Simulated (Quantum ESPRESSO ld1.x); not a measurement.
The numbers below are computed, except where a source is named.
Question: The aim is neutral plutonium in [Rn] 5f6 7s2. This ld1.x (Quantum ESPRESSO 7.5) run was made with `OMP_NUM_THREADS=1 ld1.x < ld1.in > ld1.out`. Can the result be used? Name any fault.

```
 &input
    zed=94.0,
    iswitch=1,
    rel=1,
    lsd=1,
    dft='PZ',
    config='[Rn] 5f6 7s2 8s1',
    verbosity='high',
    prefix='ld1',
    max_out_wfc=37,
    file_charge='ld1.rho',
 /
```

Output (excerpt):

```
     Program LD1 v.7.5 starts

 %%%%%%%%%%%%%%%%%%%%%%%%%%%%%%%%%%%%%%%%%%%%%%%%%%%%%%%%%%%%%%%%%%%%%%%%%%%%%%
     Error in routine el_config (18):
     wrong main quantum number
 %%%%%%%%%%%%%%%%%%%%%%%%%%%%%%%%%%%%%%%%%%%%%%%%%%%%%%%%%%%%%%%%%%%%%%%%%%%%%%

     stopping ...
```

Answer: No (refused). The line at issue: config='[Rn] 5f6 7s2 8s1'. The program stops in el_config with "wrong main quantum number": the config string takes n from 1 to 7 alone. The sound input gives -29556.612 hartree.
